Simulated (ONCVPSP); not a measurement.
**Te (Z = 52) ONCV: all-electron and pseudo phase curves**

Te, optimised norm-conserving Vanderbilt (ONCV), made with ONCVPSP 4.0.1 (PBE, scalar-relativistic). Core [Ar] 3d10, reference 4s2 4p6 4d10 5s2 5p4. Waves: 4s+5s: rc 1.40 bohr, ncon 4, nbas 8, qcut 7.7 1/bohr, 2 projectors; 4p+5p: rc 1.55 bohr, ncon 3, nbas 6, qcut 7.8 1/bohr, 2 projectors; 4d: rc 1.00 bohr, ncon 4, nbas 9, qcut 8.8 1/bohr, 2 projectors, debl 2.4 Ha. Local part: polynomial inside 0.65 bohr (lpopt 4, dvloc0 2 Ha). Core correction: Teter function, fcfact 4.5, rcfact 1.55.

The phase is arctan(r·R′/R) of the radial function R(r), unwrapped; energies in Ha, scanned from -8 to 5 Ha. A pole is an energy at which the radial function vanishes at the test radius. The pseudo phase is shifted by a multiple of π to meet the all-electron one at the reference energy, and phase errors are pseudo minus all-electron; the curves can meet again beyond the range given. Levels narrower than the energy grid can be missing from the lists of poles.

Task: For each channel, where are the poles, and over which energies does the pseudopotential scatter like the atom?

Result:

| channel | radius (bohr) | reference energy (Ha) | poles, all-electron | poles, pseudo | unbroken range about the reference energy with phases within 0.05 rad | phase error 1 Ha above the reference energy (rad) |
| --- | --- | --- | --- | --- | --- | --- |
| s | 1.42 | -0.56 | -5.75 | -5.75, 4.02 | below 3.6 | -0.003 |
| p | 1.57 | -0.22 | -3.99 | -3.99 | the whole range | +0.000 |
| d | 1.02 | -1.53 | 2.87 | 2.87 | the whole range | +0.000 |

Note: no bound ghost flagged; GHOST(+) flagged for s at 113.9 eV.

Phases in the p channel:

| E (Ha) | all-electron | pseudo |
| --- | --- | --- |
| -7.96 | 1.347 | 1.347 |
| -7.24 | 1.326 | 1.326 |
| -6.52 | 1.295 | 1.295 |
| -5.80 | 1.242 | 1.242 |
| -5.08 | 1.096 | 1.096 |
| -4.36 | -0.979 | -0.979 |
| -3.64 | -1.701 | -1.701 |
| -2.92 | -1.822 | -1.822 |
| -2.20 | -1.918 | -1.918 |
| -1.48 | -2.044 | -2.044 |
| -0.76 | -2.268 | -2.268 |
| -0.04 | -2.762 | -2.762 |
| 0.68 | -3.601 | -3.601 |
| 1.40 | -4.141 | -4.141 |
| 2.12 | -4.380 | -4.380 |
| 2.84 | -4.505 | -4.505 |
| 3.56 | -4.581 | -4.581 |
| 4.28 | -4.634 | -4.634 |
| 5.00 | -4.676 | -4.676 |

Run time: the ONCVPSP run behind this needed 5.4 s on one thread (processor not recorded).
